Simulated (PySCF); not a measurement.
A calculated (r2SCAN, PySCF 2.14, cc-pwCVTZ-X2C, the spin-free X2C one-electron Hamiltonian (Gaussian nucleus)) atom or ion has these occupied shells.

| shell | electrons | orbital energy (eV) | rms radius, mean of both spins (bohr) |
| --- | --- | --- | --- |
| 1s β | 1 | -134852.6 | 0.0138 |
| 1s α | 1 | -134852.6 | 0.0138 |
| 2s β | 1 | -25891.2 | 0.0561 |
| 2s α | 1 | -25891.2 | 0.0561 |
| 2p α | 3 | -21241.3 | 0.0538 |
| 2p β | 3 | -21241.2 | 0.0538 |
| 3s α | 1 | -6707.8 | 0.143 |
| 3s β | 1 | -6706.8 | 0.143 |
| 3p α | 3 | -5425.2 | 0.150 |
| 3p β | 3 | -5424.2 | 0.150 |
| 3d α | 5 | -4319.8 | 0.138 |
| 3d β | 5 | -4319.0 | 0.138 |
| 4s α | 1 | -1801.0 | 0.307 |
| 4s β | 1 | -1800.6 | 0.307 |
| 4p α | 3 | -1378.6 | 0.333 |
| 4p β | 3 | -1378.3 | 0.333 |
| 4d α | 5 | -960.60 | 0.348 |
| 4d β | 5 | -960.25 | 0.348 |
| 4f α | 7 | -546.94 | 0.341 |
| 4f β | 7 | -546.15 | 0.341 |
| 5s α | 1 | -434.71 | 0.626 |
| 5s β | 1 | -431.92 | 0.626 |
| 5p α | 3 | -300.30 | 0.705 |
| 5p β | 3 | -296.49 | 0.705 |
| 5d α | 5 | -159.80 | 0.824 |
| 5d β | 5 | -155.22 | 0.824 |
| 6s α | 1 | -86.596 | 1.37 |
| 6s β | 1 | -83.022 | 1.37 |
| 6p α | 3 | -53.389 | 1.68 |
| 6p β | 3 | -51.031 | 1.68 |
| 5f α | 7 | -34.249 | 1.23 |
| 5f β | 2 | -31.462 | 1.23 |

(1) Name the element and its charge.

Results:

(1) Cf(3+) (californium, charge +3), in [Rn] 5f9, one real determinant.

Timing: the PySCF run behind this took 43 s of wall time on one thread of Arm Neoverse V1. The host was shared with other jobs. Work shared with other runs, such as the integrals, isn't counted.
